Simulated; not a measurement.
`O[SiH](F)[SeH]` + `B[SiH2]C(=N)O` → `N=C(O)[SiH2][SeH]` + `B[SiH](O)F`  (redistribution)

Isolated molecules relaxed with PBE0-D4/def2-TZVP; ΔE leaves out vibrations. CBS: MP2 limit from def2 TZ/QZ plus the TZ coupled-cluster correction, frozen cores. Functionals use def2-TZVPP. For Se outer-core shells are correlated without core-valence functions, which leaves a few kJ/mol of doubt a bond. Scalar relativity is left out up to krypton. Each species was taken in one conformer, which may not be the lowest.

| species | PBE0-D4 energy (Eh) |
| --- | --- |
| `O[SiH](F)[SeH]` | -2867.58095 |
| `B[SiH2]C(=N)O` | -485.71853 |
| `N=C(O)[SiH2][SeH]` | -2861.64344 |
| `B[SiH](O)F` | -491.64926 |

**Question.** Work out ΔE.

**Answer.** ΔE = (-2861.64344) + (-491.64926) − (-2867.58095) − (-485.71853) = 0.00678 Eh = +4.3 kcal/mol. CCSD(T)/CBS gives +3.9 kcal/mol.

Largest T1 diagnostic among the species: 0.014.

Wall times of runs on species here: CCSD(T)/def2-TZVPP single point (4 runs), 29 s to 4.8 min each. They ran on 2 to 4 threads of Arm Neoverse V1 or Intel Xeon 6975P-C. Shared hosts; development build.
